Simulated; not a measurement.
Consider the isomerisation: `Cl[SiH2]C[SiH2]Cl` → `[SiH3]C([SiH3])(Cl)Cl`.

Calculated with an electronic-structure code (gas phase, PBE0-D4/def2-TZVP geometries, no zero-point term in ΔE). CCSD(T)/CBS adds triple-zeta CCSD(T) − MP2 to the extrapolated MP2 energy (def2 sets, frozen cores). DFT in def2-TZVPP. B3LYP here is the variant with VWN-RPA as its local correlation; programs differ in this. Each species was taken in one conformer, which may not be the lowest.

Q: Is it downhill or uphill in electronic energy at CCSD(T)/CBS, and by how much? (An estimate is asked.)

A: Computed: Uphill: ΔE = +354.6 kJ/mol.

Q: What do these levels give: B3LYP-D4, ωB97X-V, ωB97M-V, r2SCAN, MP2/def2-TZVPP, SCS-MP2/def2-TZVPP, CCSD/def2-TZVPP, CCSD(T)/def2-TZVPP, HF/def2-QZVPP, SCS-MP2/def2-QZVPP, MP2/CBS(def2), CCSD/CBS(def2)? (Best estimate.)

A: the program gave: B3LYP-D4 347.5, ωB97X-V 353.9, ωB97M-V 357.1, r2SCAN 361.0, MP2/def2-TZVPP 359.9, SCS-MP2/def2-TZVPP 354.9, CCSD/def2-TZVPP 360.0, CCSD(T)/def2-TZVPP 352.2, HF/def2-QZVPP 386.7, SCS-MP2/def2-QZVPP 357.5, MP2/CBS(def2) 362.3, CCSD/CBS(def2) 362.5 kJ/mol.

Largest T1 diagnostic among the species: 0.011.

In def2-TZVPP, CCSD(T) changes the Hartree–Fock value by −33.9 kJ/mol (the triples alone add −7.9 kJ/mol) and MP2 changes it by −26.2 kJ/mol. From PBE to PBE0 (25 % exact exchange), in def2-TZVPP and without D4, ΔE moves by +16.3 kJ/mol.

Wall times of runs on species here (11 atoms): PBE0-D4/def2-TZVPP single point (2 runs), 5.5 to 13 s each on 2 to 4 threads; CCSD(T)/def2-TZVPP single point (2 runs), 7 s to 4 min each on 2 to 4 threads, plus one NVIDIA H100 GPU for one of the runs. The processor was Arm Neoverse V1 (where recorded). Some hosts and some GPUs were shared with other jobs. The program was a development build.
